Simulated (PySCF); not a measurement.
# NMR parameters of Cu(acnac)(CNtBu)

Cu(acnac)(CNtBu), C10H17CuN2O, point group C1.

Bonds: Cu1-O2, Cu1-N8, Cu1-C17, O2-C3, C3-C4, C3-C5, C5-C6, C6-C7, C6-N8, C17-N18, N18-C19, C19-C20, C19-C21, C19-C22. C4 carries H9, H10, H11; C5 carries H12; C7 carries H13, H14, H15; N8 carries H16; C20 carries H23, H24, H25; C21 carries H26, H27, H28; C22 carries H29, H30, H31.

GIAO calculations in PySCF 2.14 on the PBE0-D3(BJ)/def2-SVP structure: isolated species, non-relativistic, equivalent atoms averaged; basis pcSseg-1 (pcSseg-2 on Cu).

**Question.** Give the isotropic shieldings (ppm) with B3LYP, PBE, PBE0.

**Answer.** 
| atoms | environment | B3LYP | PBE | PBE0 |
| --- | --- | --- | --- | --- |
| Cu1 | Cu bonded to C, N, O | 420 | 161 | 467 |
| O2 | oxygen bonded to C, Cu | -44.2 | -50.6 | -37.2 |
| N18 | nitrogen bonded to 2 C | 54.7 | 58.7 | 59.5 |
| N8 | nitrogen bonded to C, Cu, H | 67.6 | 68.8 | 74.0 |
| C3 | carbon bonded to 2 C, O | -11.5 | -3.3 | -5.4 |
| C6 | carbon bonded to 2 C, N | 5.8 | 15.4 | 12.0 |
| C17 | carbon bonded to Cu, N | 28.8 | 35.4 | 33.5 |
| C5 | carbon bonded to 2 C, H | 81.3 | 81.4 | 86.7 |
| C19 | carbon bonded to 3 C, N | 125.4 | 125.4 | 132.2 |
| C20/C21/C22 | carbon bonded to C, 3 H | 145.8 | 146.7 | 151.7 |
| C4 | carbon bonded to C, 3 H | 149.8 | 151.0 | 155.1 |
| C7 | carbon bonded to C, 3 H | 150.9 | 151.8 | 156.3 |
| H16 | hydrogen on a nitrogen bonded to C, Cu | 25.52 | 25.05 | 25.41 |
| H12 | hydrogen on a carbon bonded to 2 C | 26.69 | 26.31 | 26.50 |
| H9/H10/H11 | hydrogen on a carbon bonded to C | 29.58 | 29.37 | 29.45 |
| H13/H14/H15 | hydrogen on a carbon bonded to C | 29.70 | 29.50 | 29.57 |
| H23/H24/H25/H26/H27/H28/H29/H30/H31 | hydrogen on a carbon bonded to C | 29.92 | 29.73 | 29.81 |
| HOMO–LUMO gap (eV) | – | 4.79 | 3.11 | 5.19 |

**Question.** And the chemical shifts, against references computed in the same way?

**Answer.** 
```tsv
atoms	nucleus, reference	B3LYP	PBE	PBE0
O2	17O, H2O	378.3	385.2	371.7
N18	15N, NH3	208.8	206.4	206.2
N8	15N, NH3	196.0	196.3	191.7
C3	13C, TMS	190.8	183.4	189.8
C6	13C, TMS	173.4	164.6	172.4
C17	13C, TMS	150.5	144.6	150.9
C5	13C, TMS	97.9	98.6	97.7
C19	13C, TMS	53.8	54.6	52.2
C20/C21/C22	13C, TMS	33.4	33.3	32.7
C4	13C, TMS	29.4	29.1	29.3
C7	13C, TMS	28.4	28.2	28.1
H16	1H, TMS	5.86	6.14	5.85
H12	1H, TMS	4.69	4.89	4.76
H9/H10/H11	1H, TMS	1.80	1.82	1.82
H13/H14/H15	1H, TMS	1.69	1.69	1.70
H23/H24/H25/H26/H27/H28/H29/H30/H31	1H, TMS	1.47	1.46	1.46
```

**Question.** Which part of the shielding of Cu1 depends on the functional?

**Answer.** Diamagnetic: B3LYP 2415, PBE 2414, PBE0 2415 ppm; paramagnetic: B3LYP -1995, PBE -2253, PBE0 -1948 ppm. The diamagnetic part, set mainly by inner electrons, hardly moves; the paramagnetic part goes with low-lying magnetically allowed excitations and carries the spread.

Unscaled 17O shifts of doubly bonded oxygen tend to come out too high, by tens of ppm or more. Experimental scales use liquid or dissolved standards, which lie at an offset from isolated NH3 (liquid NH3: subtract about 20 ppm) and H2O (liquid H2O: subtract about 36 ppm). Unscaled 15N shifts of sp2 nitrogen often come out too high even then, by a few to some tens of ppm.

Wall time of the runs with 31 atoms in the input: B3LYP/pcSseg-1 Cu:pcSseg-2 NMR shielding, 4.9 min; PBE0/pcSseg-1 Cu:pcSseg-2 NMR shielding, 5.4 min; PBE/pcSseg-1 Cu:pcSseg-2 NMR shielding, 6 min. They ran on 2 threads of Intel Xeon Platinum 8259CL. The times give a sense of scale, and aren't a controlled comparison. The hosts were shared, so the times are rough.
